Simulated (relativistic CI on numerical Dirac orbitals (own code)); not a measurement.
Calculated at this level of theory: Dirac-Coulomb-Breit CI, KLI orbitals optimised for each configuration, model QED (radiative potential, 1s self-energy scaled to tabulated hydrogen-like ionisation energies), unscaled Slater integrals (own radial code, finite nucleus).

The strongest absorption lines from the ground level of an ion, among the configurations computed and to levels below about 24200 eV (vacuum wavelength in Å, gf): 0.5694 (0.23), 0.7158 (0.23), 0.7278 (1), 0.7586 (0.3), 0.7829 (0.031), 3.3219 (0.37).

Which ion is it?
A. Ra82+
B. Ra84+
C. No96+
D. Tl75+

A. Ra82+ has 6 electrons and the ground level 2s2 2p2 3P_0; the strongest line goes to 2s2 2p 3d 3D°_1. The pattern of lines fixes the number of electrons, and along that sequence the line energies rise steadily with the charge (about as its square where n changes within one kind of shell, about linearly where n is kept but much faster in heavy ions where fine structure, which grows about as Z⁴, sets the gap, and irregularly where shells cross), which fixes Z. Configurations outside the model, such as inner-shell arrays, can give stronger lines. At this charge energies of transitions that change n are usually good to better than 1 %, and those within a shell (Δn = 0) to a few per cent.

LS names give the leading component of a level, which can be under half, so a name can repeat, a term be missing and a line seem to break the LS rules.

The calculation behind this took 1.1 s (wall time) on one thread (processor not recorded).
